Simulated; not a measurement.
`BC1(C)C=N1` + `C[SiH](F)P` → `BP[SiH](C)F` + `CC1C=N1` at 500 K and 1 bar (ligand exchange at a B–C bond).

Computed with an electronic-structure code on PBE0-D4/def2-TZVP structures; ΔE is electronic, products minus reactants. CCSD(T)/CBS is the MP2 limit (def2-TZVPP, def2-QZVPP) plus CCSD(T) − MP2 in def2-TZVPP, frozen cores. One conformer a species, not always the lowest.

```csv
species,CCSD(T)/CBS energy (Eh),H − E (kJ/mol),S (J/(mol·K))
`BC1(C)C=N1`,-197.16328,261.1,376.0
`C[SiH](F)P`,-771.55123,219.3,402.7
`BP[SiH](C)F`,-796.94025,263.9,451.1
`CC1C=N1`,-171.78490,224.0,323.0
```

H − E and S are ideal-gas, rigid-rotor, harmonic terms from PBE0-D4/def2-TZVP, for one conformer and one mirror image of each species. 1 Eh = 2625.50 kJ/mol, R = 8.31446 J/(mol·K).

**Question.** By hand: ΔE, ΔH, ΔS and ΔG.

**Answer.** ΔE = (-796.94025) + (-171.78490) − (-197.16328) − (-771.55123) = -0.01064 Eh = -27.9 kJ/mol. Δ(H − E) = 263.9 + 224.0 − 261.1 − 219.3 = 7.5, so ΔH = -20.4 kJ/mol. ΔS = 451.1 + 323.0 − 376.0 − 402.7 = -4.6 J/(mol·K). ΔG = -20.4 − 500 × (-4.6)/1000 = -18.1 kJ/mol.

**Question.** By hand: the equilibrium constant, and the temperature at which ΔG would vanish if ΔH and ΔS stayed fixed.

**Answer.** log₁₀ K = −ΔG/(RT ln 10) = 1.9. ΔG = 0 at ΔH/ΔS = 4435 K, far beyond where these terms or the molecules hold.

The number of gas molecules stays the same, so ΔS is small and ΔH decides. A doubt of 5 kJ/mol in ΔE shifts log₁₀ K by 0.5 here. Other conformers and mirror images would add mixing entropy, several J/(mol·K) or more a flexible species. Modes under 60 cm⁻¹, often nearly free rotors, make the harmonic entropy too high. These are equilibria of isolated gas molecules and say nothing of rates. Largest T1 diagnostic: 0.015 (customary marks: 0.02 for closed shells, 0.045 for open ones).

Wall times of runs on species here (9 to 12 atoms): PBE0-D4/def2-TZVPP single point (4 runs), 2.6 to 4.6 s each; MP2/def2-QZVPP single point (4 runs), 19 to 32 s each; PBE0-D4/def2-TZVP relaxation (4 runs), 18 s to 2.5 min each; CCSD(T)/def2-TZVPP single point (4 runs), 57 s to 8.7 min each; PBE0-D4/def2-TZVP vibrational analysis (4 runs), 97 s to 3.2 min each. They ran on 2 to 4 threads of Arm Neoverse V1 or Arm Neoverse V2. The hosts were shared with other jobs. The program was a development build.
